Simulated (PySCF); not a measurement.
[Yb(MeCN)]3+ at several levels of theory

Computed with PySCF 2.14.0 (density fitting, no spin-orbit coupling) at the geometry relaxed with PBE0:

```xyz
7
[Yb(MeCN)]3+ (singlet in the valence; each metal's 4f electrons, 13 of them, lie in its core potential, out of spins and levels)
Yb    0.0000    0.0000   -0.3870
N     0.0000    0.0000    1.6872
C     0.0000    0.0000    2.8775
C    -0.0001    0.0000    4.2738
H    -1.0506    0.0000    4.6564
H     0.5252   -0.9098    4.6565
H     0.5252    0.9098    4.6565
```

```json
{"level": "PBE0", "basis": "Yb lcecp-1-SVP with ECP59, N def2-SVP, C def2-SVP, H def2-SVP", "state": "singlet", "HOMO (eV)": "-24.47", "gap (eV)": "5.63", "charge on Yb1 (e)": "2.31", "population of f-type functions on Yb1 (polarisation alone where 4f lies in the core)": "0.02", "dipole about the centre of mass (D)": "6.92", "largest force component (eV/Å)": "0.01"}
{"level": "TPSS", "basis": "the same", "state": "singlet", "HOMO (eV)": "-23.34", "gap (eV)": "3.92", "charge on Yb1 (e)": "2.27", "population of f-type functions on Yb1 (polarisation alone where 4f lies in the core)": "0.02", "dipole about the centre of mass (D)": "7.42", "largest force component (eV/Å)": "0.92"}
{"level": "PBE0", "basis": "Yb lcecp-1-TZVP with ECP59, N def2-TZVP, C def2-TZVP, H def2-TZVP", "state": "singlet", "HOMO (eV)": "-24.42", "gap (eV)": "5.65", "charge on Yb1 (e)": "2.45", "population of f-type functions on Yb1 (polarisation alone where 4f lies in the core)": "0.02", "dipole about the centre of mass (D)": "6.99", "largest force component (eV/Å)": "0.72"}
```

In the lcecp rows the 4f levels are missing from HOMO and gap, and the state counts the valence alone.

Charges are Mulliken's, which hang on the basis. The relaxation used the grid (50, 194), these runs (75, 302) or, all-electron (x2c bases, spin-free X2C Hamiltonian), (99, 590).

Q: What does wB97X with Yb lcecp-1-SVP with ECP59, N def2-SVP, C def2-SVP, H def2-SVP give here?

A: state singlet, HOMO (eV) -26.65, gap (eV) 10.29, charge on Yb1 (e) 2.35, population of f-type functions on Yb1 (polarisation alone where 4f lies in the core) 0.02, dipole about the centre of mass (D) 6.12, largest force component (eV/Å) 0.83. Time: 4.5 s on 2 threads of Arm Neoverse V1, with other jobs on the host, from an already converged density.

In the first row's basis the gap widens with exact exchange: 3.9 eV for TPSS (none); 5.6 eV for PBE0 (a fixed share); 10.3 eV for wB97X (rising or full at long range).

An lcecp potential fixes the number of 4f electrons, so in runs with it no electron can move into or out of that shell.
